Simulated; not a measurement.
## Energy profile

The step: CH₆Cl₂Si₂ ([CH3][Si]([SiH3])([Cl])[Cl]) + HCl + H₂O → CH₃Cl₃Si ([CH3][Si]([Cl])([Cl])[Cl]) + SiH₄ + H₂O; bonds formed: Si1–Cl7, Si2–H8, H6–O9; bonds broken: Si1–Si2, H6–Cl7, H8–O9 (atoms numbered as in the saddle structure below).

```csv
atom,x (Å),y (Å),z (Å)
Si1,0.0695,-0.7669,-0.4987
Si2,-0.6102,0.5645,1.5356
Cl3,-0.4290,-2.3262,0.9270
Cl4,1.9385,-1.4595,-1.0179
C5,-1.2895,-1.1165,-1.7196
H6,1.9616,1.4282,-0.2011
Cl7,0.4307,1.3366,-1.5166
H8,1.0966,0.4943,0.8504
O9,2.1934,1.1298,0.7266
H10,-0.3971,2.0407,1.6264
H11,-0.4261,-0.0495,2.8688
H12,-1.9727,0.3493,0.9896
H13,-2.1888,-0.5664,-1.4338
H14,-0.9864,-0.7871,-2.7131
H15,-1.5146,-2.1831,-1.7151
H16,2.1242,1.9118,1.2914
```

Electronic energies by CCSD(T) at an estimated basis limit (MP2 extrapolated from triple and quadruple zeta, plus CCSD(T) − MP2 in triple zeta), on PBE0-D4/def2-TZVP structures; CH9Cl3OSi2, closed shell; no counterpoise correction. Program: an electronic-structure code. Basis: def2-TZVPP and def2-QZVPP. Cores are frozen in the correlated methods. Extrapolation: Hartree–Fock as exp(−7.88 √X), correlation as X^−2.97.

Task: Give the profile in eV, counted from the separated reactants. (An estimate is asked for; the value comes from the calculation.)

Result: The calculation gives:
```json
{"point": "separated: CH6Cl2Si2 (linked as [CH3][Si]([SiH3])([Cl])[Cl]; Si1, Si2, Cl3, Cl4, C5, H10, H11, H12, H13, H14, H15; singlet) + HCl (H6, Cl7; singlet) + H2O (H8, O9, H16; singlet)", "eV": "0.000"}
{"point": "start structure", "eV": "-0.447"}
{"point": "saddle", "eV": "1.640"}
{"point": "end structure", "eV": "-1.202"}
{"point": "separated: CH3Cl3Si (linked as [CH3][Si]([Cl])([Cl])[Cl]; Si1, Cl3, Cl4, C5, Cl7, H13, H14, H15; singlet) + SiH4 (Si2, H8, H10, H11, H12; singlet) + H2O (H6, O9, H16; singlet)", "eV": "-1.044"}
```

The T1 diagnostic stays at or below 0.012.

For scale, one of the runs: CCSD(T)/def2-TZVPP, 398 basis functions, launched by `dft run in.yaml --threads 4 --pin off --events-out ev --progress --plain --max-ram 66560MiB --backend cuda --devices 0, --max-vram 37GiB`. Hardware: 4 CPU threads of an AMD EPYC 7R13 and a share of one NVIDIA H100, shared host. Wall time 19 s; peak host memory 1.7 GiB.
